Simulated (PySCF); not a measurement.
Species: C3H12OSi3.
Atom-mapped SMILES: `[CH3:1][C:2](=[O:3])[SiH2:4][CH:5]([SiH3:6])[SiH3:7]` (hydrogens: H8, H9, H10 on C1; H11, H12 on Si4; H13 on C5; H14, H15, H16 on Si6; H17, H18, H19 on Si7)

Geometry (PBE0-D3(BJ)/def2-SVP, Å), atoms numbered from 1 in this order:
```
atom  x, y, z in Å
C1     3.021   -0.033   -0.108
C2     1.597    0.027    0.364
O3     1.271    0.668    1.342
Si4    0.189   -0.937   -0.560
C5    -1.425   -0.192    0.020
Si6   -1.567   -0.072    1.913
Si7   -1.773    1.475   -0.789
H8     3.346   -1.081   -0.205
H9     3.093    0.414   -1.114
H10    3.677    0.507    0.589
H11    0.305   -2.384   -0.194
H12    0.386   -0.824   -2.041
H13   -2.228   -0.880   -0.304
H14   -0.681   -1.058    2.602
H15   -1.309    1.308    2.411
H16   -2.983   -0.420    2.260
H17   -1.978    1.306   -2.262
H18   -0.620    2.399   -0.574
H19   -3.002    2.096   -0.206
```

Computed, not measured: core-valence-separated Tamm–Dancoff BHandHLYP/aug-pcX-1 (pcseg-1 on H, def2-SVPD on Si) in PySCF, non-relativistic, gas phase, PBE0-D3(BJ)/def2-SVP geometry. No empirical shift is added; at this level the pattern usually sits a few eV under experiment.

Task: List the oxygen K-edge absorption lines.

Result: 
```csv
E (eV),f,core hole on,main final orbital,polarisation
528.26,0.0513,O3,LUMO (87 %),normal to the local trigonal plane
534.02,0.0008,O3,LUMO+1 (54 %),–
534.24,0.0056,O3,LUMO+2 (59 %),in the local trigonal plane
534.94,0.0001,O3,LUMO+3 (51 %),–
535.03,0.0019,O3,spread,in the local trigonal plane
535.16,0.0016,O3,LUMO+6 (43 %),mixed
535.21,0.0019,O3,LUMO+4 (34 %),in the local trigonal plane
```

The first line with a tenth or more of the strongest one's intensity is at 528.26 eV (f = 0.051), with the hole on O3 (carbonyl oxygen), polarised normal to the local trigonal plane: a 1s→π* resonance. It is also the strongest listed.

Task: Give energies, oscillator strengths and core holes at the C K edge.

Result: 
| E (eV) | f | core hole on | main final orbital | polarisation |
| --- | --- | --- | --- | --- |
| 282.76 | 0.0761 | C2 | LUMO (83 %) | normal to the local trigonal plane |
| 284.39 | 0.0001 | C1 | LUMO (95 %) | – |
| 284.80 | 0.0038 | C5 | LUMO (66 %) | – |
| 285.11 | 0.0067 | C5 | LUMO+2 (59 %) | – |
| 285.41 | 0.0186 | C5 | LUMO+4 (50 %) | – |
| 285.56 | 0.0110 | C1 | LUMO+1 (84 %) | – |
| 285.78 | 0.0136 | C5 | spread | – |
| 286.13 | 0.0272 | C5 | LUMO+8 (31 %) | – |
| 286.28 | 0.0083 | C5 | LUMO+3 (32 %) | – |
| 286.32 | 0.0354 | C1 | spread | – |
| 286.44 | 0.0089 | C5 | spread | – |
| 286.56 | 0.0290 | C1 | spread | – |
| 286.62 | 0.0062 | C5 | LUMO+9 (30 %) | – |
| 286.87 | 0.0083 | C5 | spread | – |
| 286.96 | 0.0044 | C5 | spread | – |

The first line with a tenth or more of the strongest one's intensity is at 282.76 eV (f = 0.076), with the hole on C2 (carbonyl carbon), polarised normal to the local trigonal plane: a 1s→π* resonance. It is also the strongest listed.

Roots within 0.03 eV whose holes lie on the same, on equivalent or on shared atoms are summed into one line, and the highest roots are left out, as the search may have cut off their partners. Final orbitals are the ground state's empty Kohn–Sham orbitals. A dash: too weak, shared between unlike atoms, or no plane or axis to refer to.

Task: What is the summed oscillator strength of the listed O K lines, and their intensity-weighted mean energy?

Result: Σf = 0.063 over 7 lines from 528.26 to 535.21 eV; the weighted mean is 529.46 eV. The strongest line holds 81 % of the sum.

Only the lowest roots of each edge were sought.

One conformer stands for the species.

The PySCF run behind this (19 atoms in its input) took 35 s on one thread of Arm Neoverse V2, with a peak memory of 1.1 GiB. The host was shared with other jobs.
